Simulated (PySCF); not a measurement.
## Electron correlation in Sn⁻ (tin, charge -1)

[Kr] 4d10 5s2 5p3, high-spin 4S determinant. All numbers are calculated (PySCF 2.14, scalar relativity by spin-free X2C-1e, in x2c-TZVPPall with one added diffuse shell each of s, p, d, f type (9s7p5d3f, 76 functions)). Frozen: [Ar] 3d10; 23 electrons correlated.

```csv
level,correlation energy (mhartree)
CCSD,-382.03
(T),-10.32
CCSD(T),-392.35
```

Diagnostics: T1 = 0.0095, D1 = 0.0357, largest double amplitude 0.040.

Cost of the coupled-cluster step: roughly 60 core-seconds, for 23 correlated electrons.

This basis was not built for core-valence correlation, so the inner-shell part is incomplete.
